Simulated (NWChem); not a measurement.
System: Al$_{2}$H$_{6}$; SMILES of its parts [AlH3].[AlH3]

Input file for NWChem:

```
start job
memory heap 200 mb stack 900 mb global 1100 mb
geometry units angstroms noautosym nocenter noautoz
  Al     1.299318     0.000000    -0.042897
  Al    -1.299318     0.000000    -0.042897
  H      0.000000     1.158038    -0.041900
  H      1.989143     0.000000     1.375709
  H      1.987026     0.000000    -1.462317
  H      0.000000    -1.158038    -0.041900
  H     -1.989143     0.000000     1.375709
  H     -1.987026     0.000000    -1.462317
end
basis spherical
  Al library 6-31g*
  H library 6-31g*
end
dft
  xc hfexch
  iterations 150
end
property
  shielding 3 1 3 4
end
task dft property
```

Coordinates come from a PBE0-D3(BJ)/def2-TZVP optimisation.

GIAO values for the isolated, static molecule; σ is the absolute isotropic shielding.

Atoms are numbered as in the input.

Question: What results follow from this input? (Hartree-Fock/6-31G* (spherical d), GIAO.) Quantities: basis functions; σ Al1 (ppm); σ H3 (ppm); σ H4 (ppm).

Answer: 
```yaml
number_of_basis_functions: 48
"σ Al1 (ppm)": 512.0
"σ H3 (ppm)": 30.18
"σ H4 (ppm)": 27.87
```
